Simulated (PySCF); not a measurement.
Cost against size for one kind of job: PySCF 2.14.0, density-fitted response routines, GIAO PBE0/pcSseg-1 NMR shielding, non-relativistic, gas phase; work: shieldings, charges and field gradients. Hardware: an Arm Neoverse N1 with one thread, on a shared host. The host was shared with other jobs, so the times are rough.

| species (SMILES) | atoms | electrons | basis functions | SCF cycles | wall time |
| --- | --- | --- | --- | --- | --- |
| [SiH3]OCCCl | 12 | 58 | 134 | 12 | 18 s |
| [Cl][Ge]([Cl])([Cl])[Cl] | 5 | 100 | 137 | 11 | 18 s |
| CCC(CC)OC | 21 | 58 | 189 | 13 | ? |
| CCCCOCC | 21 | 58 | 189 | 13 | 48 s |
| CCOC(C)(C)C | 21 | 58 | 189 | 12 | ? |
| C#[C][Ga@@H-]([CH2][SiH3])[N+]#CC | 18 | 92 | 217 | 13 | 81 s |
| CCC[C@H](Br)[SiH2][SiH3] | 20 | 100 | 222 | 12 | ? |
| CSCC[SiH2][Si@@H](C)[SiH3] | 24 | 98 | 244 | 13 | 1.8 min |

Estimate the withheld figures.

`CCC(CC)OC`: 50 s; `CCOC(C)(C)C`: 47 s; `CCC[C@H](Br)[SiH2][SiH3]`: 90 s.

With all rows, how does the wall time grow with the number of basis functions N?

A straight line through log(time) against log(N) has slope 3.1 between N = 134 and 244, and the rows scatter about it by a factor of about 1.1 (standard error of the fit). This is a fit to these rows, whose iteration counts differ, not the method's formal scaling.

Which species took longest, and how many times the shortest run?

`CSCC[SiH2][Si@@H](C)[SiH3]`, at 1.8 min: about 6 times the shortest (18 s).
